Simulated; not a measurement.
Geometry (Å), basis def2-QZVPPD:
```xyz
2

K      0.00000     0.00000    -2.27611
I      0.00000     0.00000     0.81596
```

Output of a run of the program:

```
WARN dft: RAYON_NUM_THREADS=1 ignored (pool sized by the plan → 1); use --threads N
Functional definition: HF
integrals: 0.10 GiB planned
378 factors; integrals over basis functions are off by at most 9.5e-1 eV
491 factors; integrals over basis functions are off by at most 9.0e-1 eV
mean field: 0.41 GiB planned
mean field evaluation 1: about -24371.8667 eV, gradient 1.2e1 eV
mean field evaluation 2: about -24372.5039 eV, gradient 5.7e0 eV
mean field evaluation 4: about -24372.5809 eV, gradient 3.1e-1 eV
mean field evaluation 8: about -24371.7197 eV, gradient 8.8e0 eV
mean field evaluation 16: about -24372.2991 eV, gradient 7.4e-1 eV
mean field evaluation 32: about -24372.2469 eV, gradient 5.0e0 eV
mean field -24372.58196063 eV, -895.6758667236 hartree, gradient 2.1e-6 eV, S^2 0.761181; 9 other end points of the search recorded, 0 dependent functions left out
18 core orbitals not correlated
reference -24372.58196063 eV, -895.6758667236 hartree; 4, 3 occupied and 139, 140 virtual orbitals, 491 factors
second order -3.54614672 eV of doubles, -0.00000000 eV of singles
Total energy: -24376.12810735 eV, -895.8061852120 hartree
```

Write an input that produces this run.

This is not unique; one that fits is 
```yaml
crystal:
  periodic: [false, false, false]
  atoms:
    - {symbol: K, position_ang: [-0.00000000, -0.00000000, -2.27610594]}
    - {symbol: I, position_ang: [0.00000000, 0.00000000, 0.81596251]}
basis:
  gaussian:
    orbitals: def2-QZVPPD.json
    fitting: {mean_field: def2-universal-jkfit, correlation: def2-QZVPPD-RIFIT.json}
total_charge: 1
magnetization: {spin_polarized: true, initial_magnetization: 1}
correlation: {method: mp2, electrons: outside_noble_gas}
``` A basis named .json is the Basis Set Exchange file of that set.

Keys are those of the program.
